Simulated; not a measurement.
CH3BF2O (`FBOCF`), relaxed with RKS PBE-D4/def2-SVP from a rough embedded geometry. The force threshold is 0.03 eV/Å; the program also tests the step.

Charge 0, multiplicity 1.

Start:

```xyz
8

F    -1.497    1.796    0.132
B    -1.312    0.338   -0.005
O    -0.282   -0.307    0.790
C     1.006   -0.333    0.067
F     1.925   -0.927    0.809
H    -1.997   -0.335   -0.706
H     0.838   -0.923   -0.881
H     1.318    0.692   -0.207
```

Question: By how much does the energy fall, and how many steps does the optimiser take? (Estimate.)

Answer: The calculation gave: 27.19 kcal/mol, in 17 steps, 3 of them rejected.

Question: Which bonds change most? (Best estimate.)

Answer: The calculation gave: F1–B2 from 1.475 to 1.328 Å; B2–O3 from 1.452 to 1.363 Å; O3–C4 from 1.478 to 1.400 Å; C4–F5 from 1.322 to 1.370 Å.

Question: Give the relaxed structure. (An estimate is asked.)

Answer: Computed: 
```xyz
8

F    -2.143    1.319    0.497
B    -1.259    0.433    0.052
O     0.056    0.687    0.303
C     1.035   -0.247   -0.056
F     1.224   -1.136    0.969
H    -1.630   -0.547   -0.567
H     0.734   -0.817   -0.966
H     1.982    0.309   -0.230
```
